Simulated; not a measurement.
All-electron atom: Ca+ in [Ne] 3s1 3p6 4s2 (not the ground configuration). All-electron calculation, scalar-relativistic Kohn-Sham, PBE, spin-unpolarised, spherical densities, point nucleus. Program: a radial shooting solver on a logarithmic mesh with Libxc functionals.

Normalised radial functions P(r) = r R(r), r in bohr:

| r | 3s | 3p | 4s |
|---|---|---|---|
| 0.007408 | 0.1215 | 0.0048 | 0.0420 |
| 0.01114 | 0.1681 | 0.0102 | 0.0581 |
| 0.01675 | 0.2229 | 0.0217 | 0.0771 |
| 0.02519 | 0.2757 | 0.0448 | 0.0953 |
| 0.03758 | 0.3026 | 0.0877 | 0.1045 |
| 0.05652 | 0.2634 | 0.1640 | 0.0908 |
| 0.08499 | 0.1080 | 0.2803 | 0.0366 |
| 0.1278 | -0.1746 | 0.4175 | -0.0614 |
| 0.1907 | -0.4675 | 0.4969 | -0.1617 |
| 0.2867 | -0.5152 | 0.3805 | -0.1723 |
| 0.4312 | -0.0711 | -0.0411 | -0.0072 |
| 0.6484 | 0.6691 | -0.6313 | 0.2430 |
| 0.9751 | 1.0530 | -0.9751 | 0.2793 |
| 1.455 | 0.7517 | -0.7858 | -0.0677 |
| 2.188 | 0.2544 | -0.3398 | -0.5143 |
| 3.29 | 0.0356 | -0.0713 | -0.6089 |
| 4.947 | 0.0014 | -0.0053 | -0.3135 |
| 7.38 | 0.0000 | -0.0001 | -0.0674 |
| 11.1 | 0.0000 | 0.0000 | -0.0041 |

3s: eigenvalue -61.705 eV, 2 radial nodes at r = 0.101, 0.450 bohr, <r> = 1.13 bohr, 90 % of the charge inside 1.68 bohr. 3p: eigenvalue -42.125 eV, 1 radial node at r = 0.418 bohr, <r> = 1.22 bohr, 90 % of the charge inside 1.86 bohr. 4s: eigenvalue -10.916 eV, 3 radial nodes at r = 0.101, 0.436, 1.37 bohr, <r> = 3.28 bohr, 90 % of the charge inside 4.78 bohr.

Time and hardware: the run behind this took 0.12 s (wall time) on one thread (processor not recorded).
